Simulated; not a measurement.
Values are calculated unless marked as measured or tabulated.
All-electron atom: Fl I in [Rn] 5f14 6d10 7s2 7p2 (a chosen configuration; the ground configuration is not known). Level of theory: Dirac Kohn-Sham, Wu-Cohen GGA, spin-unpolarised, spherical densities, point nucleus; open shells fill j = l - 1/2 first (a radial shooting solver on a logarithmic mesh with Libxc functionals).

Unscreened Slater integrals over Kohn-Sham orbitals (cm^-1). Large and small components are both included. Empty in this configuration: 7p3/2.

\begin{tabular}{lr}
integral & value \\ \hline
F0(7p1/2,7p1/2) & 71179 \\
F0(7p1/2,6d5/2) & 85350 \\
G3(7p1/2,6d5/2) & 19036 \\
F0(7p1/2,7s1/2) & 78925 \\
G1(7p1/2,7s1/2) & 50867 \\
F0(7p1/2,6d3/2) & 86593 \\
G1(7p1/2,6d3/2) & 22553 \\
F0(7p1/2,7p3/2) & 53910 \\
G2(7p1/2,7p3/2) & 21520 \\
F0(6d5/2,6d5/2) & 122550 \\
F2(6d5/2,6d5/2) & 64811 \\
F4(6d5/2,6d5/2) & 43392 \\
F0(6d5/2,7s1/2) & 101340 \\
G2(6d5/2,7s1/2) & 37094 \\
F0(6d5/2,6d3/2) & 127110 \\
F2(6d5/2,6d3/2) & 67117 \\
G2(6d5/2,6d3/2) & 66672 \\
G4(6d5/2,6d3/2) & 44767 \\
F0(6d5/2,7p3/2) & 58722 \\
F2(6d5/2,7p3/2) & 15993 \\
G1(6d5/2,7p3/2) & 6662.0 \\
G3(6d5/2,7p3/2) & 5157.2 \\
F0(7s1/2,7s1/2) & 90263 \\
F0(7s1/2,6d3/2) & 103530 \\
G2(7s1/2,6d3/2) & 32559 \\
F0(7s1/2,7p3/2) & 56811 \\
G1(7s1/2,7p3/2) & 19178 \\
F0(6d3/2,6d3/2) & 132290 \\
F2(6d3/2,6d3/2) & 70349 \\
F0(6d3/2,7p3/2) & 59100 \\
F2(6d3/2,7p3/2) & 14625 \\
G1(6d3/2,7p3/2) & 4768.1 \\
G3(6d3/2,7p3/2) & 3976.2 \\
F0(7p3/2,7p3/2) & 45308 \\
F2(7p3/2,7p3/2) & 23002 \\
\end{tabular}

Run time: the run behind this took 0.29 s on one thread (processor not recorded).
